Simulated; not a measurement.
Reaction (ligand exchange at the Si–C bond): `[SiH3]C([SiH3])(Cl)Cl` + H₂Te → `[SiH3][TeH]` + `[SiH3]C(Cl)Cl`

Computed with an electronic-structure code on PBE0-D4/def2-TZVP structures; ΔE is electronic, products minus reactants. CCSD(T)/CBS is the MP2 limit (def2-TZVPP, def2-QZVPP) plus CCSD(T) − MP2 in def2-TZVPP, frozen cores. DFT in def2-TZVPP. B3LYP here is the variant with VWN-RPA as its local correlation; programs differ in this. Elements past krypton have def2 core potentials. For Te outer-core shells are correlated without core-valence functions, which leaves a few kJ/mol of doubt a bond.

```tsv
level	ΔE (kJ/mol)	difference from CCSD(T)/CBS
PBE-D4	-62.4	-1.1
r2SCAN-D4	-62.6	-1.3
PBE0-D4	-65.4	-4.1
B3LYP-D4	-59.0	2.3
ωB97X-V	-60.4	0.9
ωB97M-V	-57.4	3.9
B2PLYP	-64.5	-3.2
PBE	-68.9	-7.6
r2SCAN	-64.4	-3.1
PBE0	-71.2	-9.9
B3LYP	-69.4	-8.1
HF/def2-TZVPP	-75.2	-13.9
MP2/def2-TZVPP	-58.9	2.4
SCS-MP2/def2-TZVPP	-59.1	2.2
CCSD/def2-TZVPP	-59.2	2.1
CCSD(T)/def2-TZVPP	-56.3	5.0
HF/def2-QZVPP	-75.2	-13.9
MP2/def2-QZVPP	-61.7	-0.4
SCS-MP2/def2-QZVPP	-62.0	-0.7
HF/CBS(def2)	-75.2	-13.9
MP2/CBS(def2)	-63.8	-2.5
CCSD/CBS(def2)	-64.2	-2.9
CCSD(T)/CBS	-61.3	0
```

Largest T1 diagnostic among the species: 0.011.

The D4 term adds +10.4 kJ/mol with B3LYP and +5.8 kJ/mol with PBE0; it sums over pairs of atoms, weighted by their polarisabilities, and B3LYP, whose exchange is more repulsive, gets the larger term. In def2-TZVPP, CCSD(T) changes the Hartree–Fock value by +18.9 kJ/mol (the triples alone add +2.9 kJ/mol) and MP2 changes it by +16.3 kJ/mol.

CCSD(T)/CBS has its own doubt, a few kJ/mol and more with outer-core shells, so smaller differences from it don't rank the levels.

Wall times of runs on species here (3 to 11 atoms): PBE-D4/def2-TZVPP single point (4 runs), 0.3 to 3.4 s each on 2 to 4 threads; r2SCAN-D4/def2-TZVPP single point (4 runs), 0.6 to 7 s each on 2 to 4 threads; wB97M-V/def2-TZVPP single point (4 runs), 0.95 to 18 s each on 2 to 4 threads; PBE0-D4/def2-TZVP vibrational analysis (3 runs), 1.5 to 85 s each on 2 threads. They ran on Arm Neoverse V1 or Intel Xeon 6975P-C (where recorded). Some hosts were shared, and the program was a development build.
